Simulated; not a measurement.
Program: an electronic-structure code. Geometries: PBE0-D4/def2-TZVP. ΔE: electronic, gas phase. CCSD(T)/CBS adds triple-zeta CCSD(T) − MP2 to the extrapolated MP2 energy (def2 sets, frozen cores). This one scheme is used for every species. def2 core potentials past Kr. For In outer-core shells are correlated without core-valence functions, which leaves a few kJ/mol of doubt a bond. Each species was taken in one conformer, which may not be the lowest.

Consider the formal hydrolysis of the In–Cl bond: `C[N](C)[In]([Cl])[Cl]` + H₂O → `C[N](C)[In]([OH])[Cl]` + HCl.

`C[N](C)[In]([Cl])[Cl]`:

Cartesian coordinates in Å:
```
C -1.229 -0.775 -0.248
N -0.035 0.007 -0.047
C 0.177 1.027 -1.042
In 1.202 -0.288 1.475
Cl 0.774 -1.946 3.023
Cl 3.089 1.019 1.716
H -1.208 -1.294 -1.218
H -2.129 -0.143 -0.233
H -1.341 -1.532 0.531
H -0.656 1.744 -1.064
H 0.262 0.593 -2.049
H 1.093 1.588 -0.844
```

H₂O:

```xyz
3

O     0.263   -0.247   -0.145
H    -0.022   -0.167    0.768
H    -0.242    0.414   -0.623
```

`C[N](C)[In]([OH])[Cl]`:

Z-matrix (Å, degrees):
```
C
N 1 1.441
H 1 1.092 2 111.3
H 1 1.100 2 111.4 3 120.2
H 1 1.100 2 111.4 3 -120.1
C 2 1.440 1 114.0 3 180.0
In 2 1.984 1 122.8 3 -0.4
H 6 1.092 2 111.2 1 -180.0
H 6 1.100 2 111.4 1 -59.9
H 6 1.100 2 111.5 1 59.9
O 7 1.971 2 122.2 1 0.4
Cl 7 2.325 2 119.7 1 -179.8
H 11 0.960 7 111.8 2 180.0
```

HCl:

```xyz
2

Cl    0.214   -0.464   -0.385
H    -0.214    0.464    0.385
```

```csv
species,CCSD/def2-TZVPP energy (Eh)
`C[N](C)[In]([Cl])[Cl]`,-1243.33599
H₂O,-76.32939
`C[N](C)[In]([OH])[Cl]`,-859.30806
HCl,-460.32332
```

Question: Work out ΔE.

Answer: ΔE = (-859.30806) + (-460.32332) − (-1243.33599) − (-76.32939) = 0.03400 Eh = +21.3 kcal/mol. CCSD(T)/CBS gives +21.5 kcal/mol.

Largest T1 diagnostic among the species: 0.015.

In def2-TZVPP, CCSD(T) changes the Hartree–Fock value by −4.0 kcal/mol (the triples alone add −0.4 kcal/mol) and MP2 changes it by −3.5 kcal/mol. From PBE to PBE0 (25 % exact exchange), in def2-TZVPP and without D4, ΔE moves by +2.1 kcal/mol.

Wall-clock times of runs on species here (2 to 13 atoms): PBE0-D4/def2-TZVPP single point (4 runs), 0.2 to 2.8 s each on 2 threads, plus one NVIDIA H100 GPU for 2 of the runs; PBE0-D4/def2-TZVP vibrational analysis (3 runs), 0.8 s to 2 min each on 2 threads, plus one NVIDIA H100 GPU for one of the runs; CCSD(T)/def2-TZVPP single point (4 runs), 0.25 to 6 s each on 2 threads, plus one NVIDIA H100 GPU for 2 of the runs; PBE0-D4/def2-TZVP relaxation (4 runs), 0.65 to 33 s each on 2 threads, plus one NVIDIA H100 GPU for 2 of the runs. The processor was AMD EPYC 7R13 (where recorded). Some hosts and some GPUs were shared, and the program was a development build.
